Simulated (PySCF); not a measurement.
The numbers below are computed, except where a source is named.
## GaSiH6O4(-)

GaSiH6O4(-) is a small molecule, charge -1, singlet. The structure, one conformer, was relaxed in the gas phase by PBE0-D3(BJ)/def2-SVP. No frequency run checks that it is a minimum.

SMILES: [OH][Ga-]([OH])([OH])[O][SiH3]

```csv
atom,x (Å),y (Å),z (Å)
O1,0.865,-2.363,0.417
Ga2,0.782,-0.541,0.612
O3,-0.544,-0.107,1.812
O4,2.407,0.229,0.963
O5,0.193,0.270,-0.991
Si6,-1.242,1.025,-1.084
H7,1.453,-2.553,-0.320
H8,-1.239,-0.767,1.729
H9,2.426,1.044,0.451
H10,-1.502,1.447,-2.514
H11,-2.449,0.192,-0.723
H12,-1.363,2.302,-0.293
```

Shieldings: GIAO PBE0/aug-pcSseg-1.  Core levels by delta-SCF with SCAN, aug-pcX-2 on the ionised atom and aug-pcseg-1 elsewhere, spin-free X2C (2p3/2 is the spin-free 2p value less a third of a first-order spin-orbit splitting); from the vacuum level, for chosen atoms.

Q: Give the shieldings and core levels atom by atom.

A: 
| atoms | bonded to | σ (ppm) | δ (ppm) | core level (eV) |
| --- | --- | --- | --- | --- |
| O1 | 1 Ga + 1 H | 317.6 | - | 1s 532.87 |
| Ga2 | 4 O | 1537.3 | - | - |
| O3 | 1 Ga + 1 H | 311.2 | - | 1s 532.72 |
| O4 | 1 Ga + 1 H | 316.2 | - | 1s 532.79 |
| O5 | 1 Ga + 1 Si | 299.9 | - | 1s 532.20 |
| Si6 | 1 O + 3 H | 409.1 | - | 2p3/2 102.84 |
| H7 | 1 O | 32.95 | - | - |
| H8 | 1 O | 32.47 | - | - |
| H9 | 1 O | 32.81 | - | - |
| H10 H11 H12 | 1 Si | 26.23 | - | - |

Values are those of this one static structure, with the three H of a rotating XH3 group averaged; atoms that internal rotation interchanges would show their mean in an NMR spectrum.

Q: Which of O1, O3, O4, O5 holds its core electrons tightest, and by how much against the loosest?

A: O1 (bonded to 1 Ga + 1 H), by 0.67 eV over O5 (bonded to 1 Ga + 1 Si).

Q: By CAM-B3LYP/def2-SVPD (TDDFT singlets, Tamm-Dancoff triplets, ionisation by delta-SCF), where does absorption start, and what does vertical ionisation take?

A: The lowest singlet lies at 6.20 eV (f 0.023), the strongest of the first 6 at 6.36 eV (f 0.105), the lowest triplet at 5.92 eV; vertical ionisation takes 5.99 eV.

Shieldings and excitations lack spin-orbit coupling, which matters at and next to atoms heavier than Zn. Excited states of gas-phase anions may lie above the detachment limit and hang on the basis.

The 3 runs behind this took 6.7 min in all, one thread each of Arm Neoverse V2 on a shared host, launched as `OMP_NUM_THREADS=1 python cluster_run.py task.json out`.
